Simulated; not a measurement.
Z-matrix (Å, degrees):
```
Si
O 1 1.6839
Si 2 1.6729 1 117.59
O 3 1.6771 2 105.60 1 -55.73
Si 4 1.6771 3 116.83 2 55.58
O 5 1.6721 4 105.59 3 -55.56
O 5 1.6770 6 105.57 1 -55.73
O 3 1.6771 2 105.61 1 55.64
Si 7 1.6771 5 116.83 6 55.57
O 9 1.6727 7 105.62 5 -55.54
H 3 1.4647 2 113.33 1 179.95
H 9 1.4647 10 113.33 1 -180.00
H 5 1.4647 6 113.39 1 179.95
C 1 1.8382 2 114.79 3 178.57
H 14 1.1056 1 107.92 2 57.97
C 14 1.5438 15 109.28 1 -124.19
H 16 1.1000 14 112.88 15 47.58
H 16 1.1032 17 107.11 14 -120.31
C 14 1.5440 15 109.35 16 -111.38
H 19 1.1000 14 112.85 15 -47.01
H 19 1.1028 20 107.11 14 120.17
C 16 1.5442 17 113.33 18 -121.73
H 22 1.1004 16 111.62 17 88.65
H 22 1.1012 23 106.65 16 120.03
C 19 1.5456 20 113.28 21 121.68
H 25 1.1004 19 111.45 20 -90.52
H 25 1.1011 26 106.63 19 -120.18
```
Charge 0, multiplicity 1.

These are frozen-core CCSD(T)/def2-SVP // B3LYP-D3(BJ)/def2-SVP run with values and carry that method's errors.

The HF energy is -1800.97832 Ha and the MP2 correlation energy is -2.12671 Ha.

Question: Estimate the CCSD correlation energy, the (T) correction, the total energy and the T1 diagnostic.

Answer: 
The CCSD correlation energy is -2.21474 Ha and the (T) correction comes out as -0.06503 Ha. The CCSD(T) total energy is -1803.25809 Ha and the T1 diagnostic is 0.012.
